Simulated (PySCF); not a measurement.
Cl₂La, charge +1, singlet, at a GFN2-xTB geometry (such geometries of metal compounds can be far from the true shape) (the multiplicity is a formal guess) (core potentials on La).

Input for PySCF:
```python
from pyscf import gto, scf, dft

mol = gto.Mole()
mol.atom = '''
    La    0.440856   -0.032888    0.547194
    Cl    0.614549    0.327651   -1.991551
    Cl   -2.092713   -0.217379    0.156842
'''
mol.basis = 'def2-sv(p)'
mol.ecp = {'La': 'def2-sv(p)'}
mol.charge = 1
mol.spin = 0
mol.verbose = 4
mol.build()

mf = dft.RKS(mol)
mf.xc = 'pbe0'
mf.kernel()
mf.analyze()
```

Question: Predict the HOMO-LUMO gap from PySCF with PBE0/def2-SV(P).

Answer: 5.02 eV

Question: Give the nuclear repulsion energy at the level PBE0/def2-SV(P).

Answer: 120.7152 Eh

Question: What is the computed number of basis functions (PBE0/def2-SV(P))?

Answer: 61

Question: Give the total energy at the level PBE0/def2-SV(P).

Answer: -951.2867 Eh

Question: What HOMO energy does PBE0/def2-SV(P) give?

Answer: -12.80 eV
